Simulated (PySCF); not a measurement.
Ga2O, neutral, multiplicity 1. Atoms are numbered in the order given.

```xyz
3

Ga     0.0000     0.0000     1.8006
O      0.0000     0.0000     0.0000
Ga     0.0000     0.0000    -1.8006
```

Geometry: PBE0-D3(BJ)/def2-TZVP.

Method: PBE/def2-TZVPD in PySCF.

Mulliken values depend strongly on the basis, most of all with diffuse functions as here. ESP charges are fitted to the potential on shells at 1.4 to 2.0 van der Waals radii. Atomic charges (e):

| atom | IAO | meta-Löwdin | ESP fit | Mulliken |
|---|---|---|---|---|
| Ga1 | 0.35 | … | 0.00 | -0.21 |
| O2 | -0.70 | … | 0.00 | 0.41 |
| Ga3 | 0.35 | … | 0.00 | -0.21 |

**Question.** Fill in the missing entries. (An estimate is asked for; the answer gives what the named calculation found.)

**Answer.** 
- Ga1, meta-Löwdin: 0.32
- O2, meta-Löwdin: -0.65
- Ga3, meta-Löwdin: 0.32
